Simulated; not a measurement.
All-electron atom: the beryllium ion Be+ in [He] 2s1 (the NIST ground configuration). Calculated with a radial shooting solver on a logarithmic mesh with Libxc functionals: Dirac Kohn-Sham, exchange-only B88, spin-unpolarised, spherical densities, point nucleus.

Unscreened Slater integrals over Kohn-Sham orbitals (eV). Large and small components are both included.

| integral | value |
|---|---|
| F0(2s1/2,2s1/2) | 10.675 |
| F0(2s1/2,1s1/2) | 14.973 |
| G0(2s1/2,1s1/2) | 1.0886 |
| F0(1s1/2,1s1/2) | 61.374 |

Timing: the run behind this took 0.03 s on one thread (processor not recorded).
